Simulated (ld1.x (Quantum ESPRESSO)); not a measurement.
Values are calculated unless marked as measured or tabulated.
## Pseudopotentials across the periodic table

Generated with ld1.x 7.5 (TM, RRKJ, ultrasoft, PAW), atompaw 4.2 or ONCVPSP 4.0.1. The cutoff is in Ry: for ld1.x and atompaw files where the sum of valence levels is converged to 10 mRy in a Bessel basis, for ONCV files where the hardest occupied wave has 1 mHa per electron of residual kinetic energy. The error is the largest all-electron minus pseudo excitation energy over each file’s own test configurations (ionisations up to +4, promotions, holes and added fractions of an electron), all of which were solved. The labels leave out finer settings (local radius, basis sizes, second energies), which also bear on the numbers. Spin-polarised tests are not counted. The rows are a selection from randomly drawn settings: files with unsolved tests, undetermined cutoffs or missed reference levels are left out.

A true bound ghost makes a file unfit for plane-wave use even where its test errors are small: the radial tests pick states by their node count and pass the ghost by.

| element | potential | cutoff (Ry) | largest error (meV) | bound ghosts |
| --- | --- | --- | --- | --- |
| H | PAW, PBEsol, scalar-relativistic, rc 1.20/1.45 (sp), local smoothed, core correction no, reference 1s0.75 | 15 | +0.1 | none |
| Ca | TM semilocal, PBEsol, scalar-relativistic, rc 1.50/1.75/2.35/1.75 (spdf), local f, core correction yes, reference 3s2 3p6 3d0 4s0 4p0 | 50 | +670 | none |
| Zn | RRKJ, LDA (PZ), scalar-relativistic, rc 1.05/1.10/1.20 (spd), local s, core correction no, reference 3s2 3p6 3d10 4s0 4p0 | 160 | +2557 | none |
| Br | TM, LDA (PZ), scalar-relativistic, rc 1.50/1.80/1.95 (spd), local d, core correction no, reference 4s2 4p4.5 | 45 | -26 | none |
| Rb | TM, LDA (PZ), fully relativistic, rc 3.45/4.00/4.20 (spd), local p, core correction no, reference 4d0 5s0.75 5p0 | 6 | +45 | s |
| I | TM, PBEsol, fully relativistic, rc 1.35/1.60/1.45 (spd), local s, core correction yes, reference 5s2 5p5 | 70 | -87 | p1/2, d3/2, d5/2 |

Q: Fill in the row for Bi: RRKJ, PBE, scalar-relativistic, rc 1.70/1.80 (sp), local s, core correction no, reference 6s2 6p2.

A: cutoff 35 Ry, largest error +264 meV, bound ghosts: d.

Q: Fill in the row for Po: TM, PBE, scalar-relativistic, rc 1.65/1.65/1.50 (spd), local p, core correction no, reference 5d10 6s2 6p2.

A: cutoff 80 Ry, largest error +50 meV, bound ghosts: s.

Timing: 8 timed runs behind this needed 0.39 to 3 s of wall time each (median 1.3 s), on one thread (processor not recorded).
